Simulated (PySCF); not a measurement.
C$_{2}$H$_{2}$F$_{2}$, triplet, geometry from GFN2-xTB (a higher spin typed on purpose: for a closed-shell molecule this is an excited state).

PySCF was given this input:
```python
from pyscf import gto, scf, dft, solvent

mol = gto.M(
    atom='''
C     1.412022   -0.247195   -0.034936
C    -0.001071   -0.148056    0.202880
F    -0.856069   -0.707634   -0.678714
F    -0.519529    1.034776    0.594627
H     1.882246    0.267045   -0.862888
H     2.032432   -0.839814    0.612017
''',
    basis='6-31+g*',
    charge=0,
    spin=2,
    verbose=3,
)

mf = dft.UKS(mol)
mf.xc = 'pbe'
mf = mf.PCM()
mf.with_solvent.method = 'IEF-PCM'
mf.with_solvent.eps = 46.826
mf.with_solvent.lebedev_order = 11
mf.kernel()
```

What does this run give for the number of basis functions, HOMO energy, Mulliken (on the basis functions themselves) charges in atom order?


```
Property                                                                                                             Result
------------------------------------------------------------------  -------------------------------------------------------
number of basis functions                                                                                                76
HOMO energy                                                                                                        -4.77 eV
Mulliken (on the basis functions themselves) charges in atom order  C1 -0.21, C2 0.16, F3 -0.24, F4 -0.24, H5 0.25, H6 0.27
```

These values belong to the state on which the SCF converged, which isn't shown to be the lowest.
